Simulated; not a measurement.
Tc6+, 37 electrons, occupied as [Ar] 3d9 4s2 4p6 4d2 (not the ground configuration).

Calculated with a radial shooting solver on a logarithmic mesh with Libxc functionals: scalar-relativistic Kohn-Sham, PBE, spin-polarised, spherical densities, finite nucleus; open shells are filled with parallel spins first (spin-orbit coupling, left out, can overturn this in heavy ions); Fermi nuclear charge, rms radius 4.4112 fm.

Energy parts (eV):
total: -116130.195
kinetic: 119935.577
electron-nucleus: -276109.548
Hartree: 43428.318
exchange-correlation: -3384.542

Orbitals (lengths in bohr, moments of r in powers of bohr; <r^-3> diverges for s and p1/2; r(max) is where P^2 peaks):
orbital,occ.,eigenvalue (eV),<r^-3>,r(max),<r^2>,<r>
1s up,1,-20983.70,-,0.02228,0.001587,0.03428
1s down,1,-20983.69,-,0.02228,0.001587,0.03428
2s up,1,-3096.076,-,0.1262,0.02637,0.1496
2s down,1,-3093.940,-,0.1262,0.02635,0.1495
2p up,3,-2783.215,2768,0.1009,0.02076,0.1304
2p down,3,-2781.611,2770,0.1008,0.02074,0.1303
3s up,1,-626.7074,-,0.3705,0.1940,0.4117
3s down,1,-624.3438,-,0.3706,0.1942,0.4120
3p up,3,-524.0546,480.6,0.3633,0.1968,0.4115
3p down,3,-521.6406,479.0,0.3636,0.1971,0.4119
3d up,5,-359.4724,65.03,0.3078,0.1824,0.3907
3d down,4,-356.6327,64.83,0.3083,0.1830,0.3914
4s up,1,-160.6002,-,0.9203,1.131,1.002
4s down,1,-158.2159,-,0.9194,1.131,1.002
4p up,3,-130.3632,84.35,0.9772,1.318,1.078
4p down,3,-127.9390,84.61,0.9762,1.320,1.079
4d up,2,-85.1229,8.649,1.107,1.846,1.266
4d down,0,-82.7453,8.626,1.107,1.867,1.273

The highest occupied level is 4d up at -85.123 eV. The spin density at the nucleus is -2.563 e/bohr^3 (1s -0.162, 2s -4.254, 3s 2.572, 4s -0.719). Spin moment in Bohr magnetons: 3. The electron density at the nucleus is 1.023e+05 e/bohr^3 (large components only).

Run time: the run behind this needed 0.18 s (wall time) on one thread (processor not recorded).
